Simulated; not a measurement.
Question: U X, 83 electrons, occupied as [Hg] 6p3. Method: scalar-relativistic Kohn-Sham, r2SCAN, spin-polarised, spherical densities, finite nucleus; open shells are filled with parallel spins first (spin-orbit coupling, left out, can overturn this in heavy ions); meta-GGA in the generalised Kohn-Sham scheme; Fermi nuclear charge, rms radius 5.8571 fm; computed with a radial shooting solver on a logarithmic mesh with Libxc functionals. Some entries of the table are withheld. Estimate them.

orbital,occ.,eigenvalue (Ry),<r^2> (bohr^2),<r> (bohr)
1s up,1,-8538.974,0.0002620,0.01366
1s down,1,-8538.952,0.0002620,0.01366
2s up,1,-1607.008,0.003912,0.05732
2s down,1,-1607.004,0.003912,0.05732
2p up,3,-1337.383,0.003497,0.05340
2p down,3,-1337.371,0.003497,0.05340
3s up,1,-413.9265,0.02502,0.1478
3s down,1,-413.9192,0.02502,0.1478
3p up,3,-338.7921,0.02683,0.1520
3p down,3,-338.7827,0.02683,0.1520
3d up,5,-273.2471,0.02238,0.1384
3d down,5,-273.2368,0.02238,0.1384
4s up,1,-113.0968,0.1155,0.3201
4s down,1,-113.0782,0.1155,0.3201
4p up,3,-88.44983,0.1346,0.3444
4p down,3,-88.43150,0.1346,0.3444
4d up,5,-63.45514,0.1471,0.3576
4d down,5,-63.43428,0.1471,0.3576
4f up,7,-37.01764,0.1469,0.3542
4f down,7,-36.99537,0.1468,0.3541
5s up,1,-32.33477,0.4950,0.6659
5s down,1,-32.28635,0.4959,0.6665
5p up,3,-24.66006,0.6230,0.7456
5p down,3,-24.62597,0.6224,0.7456
5d up,5,-16.41240,0.8448,(1)
5d down,5,-16.36125,0.8339,(2)
6s up,1,-11.84507,2.045,1.359
6s down,1,-11.49573,1.995,1.340
6p up,3,-9.54215,2.635,1.543
6p down,0,-9.12555,2.615,1.535

Answer: 
(1) 5d up <r> (bohr): 0.8641
(2) 5d down <r> (bohr): 0.8594

Run time: the run behind this took 0.27 s of wall time on one thread (processor not recorded).
